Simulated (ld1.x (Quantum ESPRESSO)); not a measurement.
**Plane-wave convergence, TM potential for polonium (Po)**

- Element: polonium
- Generator: ld1.x (Quantum ESPRESSO) 7.5
- Type: norm-conserving Troullier–Martins (Kleinman–Bylander form)
- Functional: Wu–Cohen
- Relativity: scalar-relativistic
- Frozen core: [Xe] 4f14 5d10
- Valence charge: 6
- Reference configuration: 6s2 6p4
- Partial waves: 6s (bound): rc 1.35 bohr; 6p (bound): rc 2.25 bohr
- Local potential: all-electron potential smoothed inside 1.65 bohr (lloc = -1)
- Core correction: a·sin(br)/r model core, default radius (core density twice the valence density)

The pseudo-atom Hamiltonian at the reference potential is diagonalised in spherical Bessel functions j_l(qr) that vanish at 20 bohr, with q² up to the cutoff. All-electron valence levels (Ry): 6s -1.2472, 6p -0.4152.

Question: How do the lowest levels (Ry) of each channel move with the cutoff, and are there ghosts?

Answer:

```tsv
cutoff (Ry)	s #1	s #2	p #1	p #2	p #3	d #1	d #2	f #1	Σ f·Δε (mRy)
8	-1.2101	-0.0365	-0.4059	0.0255	0.1216	-0.2815	0.0650	0.1116	111.2
21	-2.5504	-0.4798	-0.4151	0.0253	0.1212	-1.0563	0.0597	0.1116	1535.1
45	-4.6447	-1.2234	-0.4829	-0.4152	0.0257	-1.2598	0.0588	0.1116	47.6
80	-4.7042	-1.2332	-0.5103	-0.4152	0.0257	-1.2655	0.0588	0.1116	28.0
140	-4.7281	-1.2450	-0.5105	-0.4152	0.0257	-1.2655	0.0588	0.1116	4.4
260	-4.7320	-1.2470	-0.5105	-0.4152	0.0257	-1.2655	0.0588	0.1116	0.3
400	-4.7323	-1.2472	-0.5105	-0.4152	0.0257	-1.2655	0.0588	0.1116	0.0
```

Result: ghost states, extra bound levels that the all-electron valence spectrum of the same l lacks: s at -64.4 eV, d at -17.2 eV, p at -6.9 eV (a true bound ghost makes a file unfit for plane-wave use); 10 mRy is reached at 120 Ry and 1 mRy at 200 Ry.

6 of 7 tests not solved or not reliable.

Timing: the run behind this needed 2.2 s on one thread (processor not recorded).
